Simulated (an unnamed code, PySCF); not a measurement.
Noncovalent pair: H2O (SMILES O) (first 3 atoms) with C3H6O (SMILES CC(C)=O); geometry from B3LYP-D3(BJ)/def2-TZVP, rigid monomers moved along the line of their centres of mass till H2···O7 is 3.38 Å.
(charge 0, multiplicity 1):
```csv
atom,x (Å),y (Å),z (Å)
O,-0.7171,0.5854,0.4508
H,-0.6253,-0.0665,1.1680
H,-0.5881,0.0952,-0.3662
C,0.7032,0.9743,4.9801
C,0.5423,-0.5150,5.1484
C,0.8999,-1.0920,6.4953
O,0.1385,-1.2280,4.2512
H,1.6482,1.3114,5.4107
H,0.6356,1.2576,3.9323
H,-0.0948,1.4752,5.5366
H,0.5962,-2.1344,6.5534
H,1.9814,-1.0204,6.6410
H,0.4339,-0.5157,7.2974
```

Monomers are frozen at their geometry in the pair; levels with a basis set take the counterpoise correction.

Correlated levels freeze the cores. Rows in 6-31G* carry no dispersion term and start afresh at each structure (6-31G* with six Cartesian d functions). MP2/6-31G* freezes PySCF's default core.

The values were computed with the unnamed code (Gaussian orbitals); PySCF for 6-31G* rows. Values without a source in brackets are computed.

**Question.** Predict the interaction energy from PBE/def2-TZVPPD.

**Answer.** -1.8 kcal/mol

The unnamed code is a program for electronic structure.
